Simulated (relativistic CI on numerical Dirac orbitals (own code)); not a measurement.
## Sensitivity of the levels of Rf XLIX to α and to the nuclear radius

Method of calculation: Dirac-Coulomb-Breit CI, separate exchange-only KLI orbitals for each configuration, derivatives by finite differences, unscaled Slater integrals, QED left out (own radial code, finite nucleus).

Configurations in the expansion (outside the closed core [Ar] 3d10): 4s²4p⁶4d¹⁰4f¹⁰, 4s²4p⁶4d⁹4f¹¹, 4s²4p⁵4d¹⁰4f¹¹, 4s4p⁶4d¹⁰4f¹¹, 4p⁶4d¹⁰4f¹², 4p⁶4d¹⁰4f¹⁰5s². Levels of other configurations are missing.

With x = (α/α₀)² − 1 an excitation energy changes as ω = ω₀ + qx; K = 2q/ω₀ is the relative enhancement. Terms are leading LS components, so labels can repeat. The field-shift factor is F = δν/δ⟨r²⟩ for the transition from the lowest level.

Lowest level 4s²4p⁶4d¹⁰4f¹⁰ ⁵I8.

| Level | ω₀ (cm⁻¹) | q (cm⁻¹) | K | F (GHz/fm²) |
| --- | --- | --- | --- | --- |
| 4s²4p⁶4d¹⁰4f¹⁰ ³G5 | 61047 | 1784 | 0.0584 | 2.82 |
| 4s²4p⁶4d¹⁰4f¹⁰ ³D2 | 70541 | 494.6 | 0.014 | 2.84 |
| 4s²4p⁶4d¹⁰4f¹⁰ ³H6 | 102795 | 15970 | 0.311 | 7.25 |
| 4s²4p⁶4d¹⁰4f¹⁰ ³F4 | 118349 | 12920 | 0.218 | 7.29 |
| 4s²4p⁶4d¹⁰4f¹⁰ ³F4 | 125557 | 8861 | 0.141 | 6.97 |
| 4s²4p⁶4d¹⁰4f¹⁰ ¹D2 | 173872 | 25030 | 0.288 | 11.9 |
| 4s²4p⁶4d¹⁰4f¹⁰ ⁵I7 | 192457 | 194400 | 2.02 | 44.1 |
| 4s²4p⁶4d¹⁰4f¹⁰ ⁵I8 | 224917 | 183600 | 1.63 | 43.9 |
| 4s²4p⁶4d¹⁰4f¹⁰ ⁵F5 | 249451 | 199700 | 1.6 | 47.4 |
| 4s²4p⁶4d¹⁰4f¹⁰ ³G4 | 252816 | 194800 | 1.54 | 46.7 |
| 4s²4p⁶4d¹⁰4f¹⁰ ⁵G6 | 257502 | 197400 | 1.53 | 47.6 |
| 4s²4p⁶4d¹⁰4f¹⁰ ³L9 | 262403 | 182600 | 1.39 | 45.7 |
| 4s²4p⁶4d¹⁰4f¹⁰ ⁵F3 | 264414 | 196200 | 1.48 | 47.3 |

At this charge energies of transitions that change n are usually good to better than 1 %, and those within a shell (Δn = 0) to a few per cent.
